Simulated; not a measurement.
Species: C$_{4}$H$_{8}$, charge 0, singlet. C4H8 ((Z)-but-2-ene, SMILES C/C=C\C).
B3LYP-D3(BJ)/def2-TZVP minimum from the program:
```xyz
12

C      1.4306     0.4304     0.7337
C      0.7888    -0.3554    -0.3674
C     -0.5089    -0.4510    -0.6489
C     -1.6506     0.2034     0.0652
H      2.0070    -0.2261     1.3922
H      2.1359     1.1612     0.3270
H      0.7091     0.9681     1.3467
H      1.4780    -0.9062    -1.0014
H     -0.7908    -1.0733    -1.4936
H     -1.3291     0.8180     0.9045
H     -2.3491    -0.5470     0.4470
H     -2.2202     0.8403    -0.6181
```
Charge 0, spin multiplicity 1.

Total energies in hartree. Radicals and triplets start from unrestricted determinants; spin-orbit coupling is neglected. Correlated methods leave the cores frozen. No relativity. For partners of very few electrons the exact lower level stands in for a higher one.

```tsv
species	HF/cc-pVTZ	CCSD(T)/cc-pVTZ	HF/cc-pVQZ	CCSD(T)/cc-pVQZ	CCSD(T)/cc-pVDZ	CCSDT(Q)/cc-pVDZ
1: C4H8 ((Z)-but-2-ene, SMILES C/C=C\C)	-156.16523	-156.92363	-156.17531	-156.97000	-156.75577	-156.75797
2: C (triplet)	-37.69157	-37.78076	-37.69331	-37.78654	-37.76038	-37.76071
3: H (doublet)	-0.49981	-0.49981	-0.49995	-0.49995	-0.49928	-0.49928
```

Work out the enthalpy of formation at 298 K (by atomisation, with harmonic B3LYP-D3(BJ) thermal terms and the atoms' measured values of the G2/97 table; no spin-orbit terms) in kcal/mol: take Hartree-Fock from cc-pVQZ, extrapolate the CCSD(T) correlation energy as X^-3 (X = 3, 4), and add CCSDT(Q) - CCSD(T) in cc-pVDZ. The further terms named in the bracket sum to +1.84148 hartree. 1 hartree = 627.51 kcal/mol.


Species 1: correlation (64·(-0.79469) - 27·(-0.75840))/37 = -0.82117; step -0.00220; E1 = -156.17531 + (-0.82117) + (-0.00220) = -156.99868
Species 2: correlation (64·(-0.09323) - 27·(-0.08919))/37 = -0.09618; step -0.00033; E2 = -37.69331 + (-0.09618) + (-0.00033) = -37.78982
Species 3: correlation (64·(0.00000) - 27·(0.00000))/37 = 0.00000; step +0.00000; E3 = -0.49995 + (0.00000) + (+0.00000) = -0.49995
+1·E1 -4·E2 -8·E3 +1.84148 = 0.00168 hartree = 1.1 kcal/mol. Measured: -1.8 kcal/mol, -7.3 kJ/mol (Active Thermochemical Tables 1.112 (ions: stationary electron), as tabulated in the package chemicals); atomic spin-orbit terms, which the calculations lack, would raise the computed values. The composite differs from it by +2.8 kcal/mol; core, relativistic and spin-orbit terms are not in it. Core-valence correlation, the largest of these for a hydrocarbon, strengthens the binding and would lower the computed value.
